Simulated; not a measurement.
Values are calculated unless marked as measured or tabulated.
Rb I, configuration [Kr] 5s1.

Code: a radial shooting solver on a logarithmic mesh with Libxc functionals. Model: non-relativistic Kohn-Sham, r2SCAN, spin-unpolarised, spherical densities, point nucleus; meta-GGA in the generalised Kohn-Sham scheme; relativity is left out, which matters for an element this heavy.

Energy parts (eV):
part                       energy
total                  -80004.603
kinetic                 79961.247
electron-nucleus      -190978.218
Hartree                 33723.006
exchange-correlation    -2710.639

Orbitals (lengths in bohr, moments of r in powers of bohr; <r^-3> diverges for s and p1/2; r(max) is where P^2 peaks):
| orbital | occ. | eigenvalue (eV) | <1/r> | <r^-3> | r(max) |
|---|---|---|---|---|---|
| 1s | 2 | -14779.12 | 36.49 | - | 0.02729 |
| 2s | 2 | -1957.525 | 8.148 | - | 0.1535 |
| 2p | 6 | -1775.018 | 8.115 | 1520 | 0.1214 |
| 3s | 2 | -294.0049 | 2.734 | - | 0.4602 |
| 3p | 6 | -227.4505 | 2.623 | 228.3 | 0.4506 |
| 3d | 10 | -108.2461 | 2.392 | 30.78 | 0.3943 |
| 4s | 2 | -32.1273 | 0.8929 | - | 1.287 |
| 4p | 6 | -16.7771 | 0.7639 | 22.01 | 1.436 |
| 5s | 1 | -2.1673 | 0.2232 | - | 4.689 |

The highest occupied level is 5s at -2.167 eV. The density falls to 0.001 e/bohr^3 at r = 4.43 bohr. For comparison, the ionisation energy in NIST's Atomic Spectra Database is 4.177 eV (measured). In exact Kohn-Sham theory the highest level is minus the ionisation energy, but local and semilocal functionals leave it too shallow, through self-interaction and a potential that decays too fast; potentials with the right tail come closer.

Beside tabulated values, note that spin-unpolarised runs miss the spin-polarisation part of the exchange energy of open shells.

Timing: the calculation behind this took 0.1 s on one thread (processor not recorded).
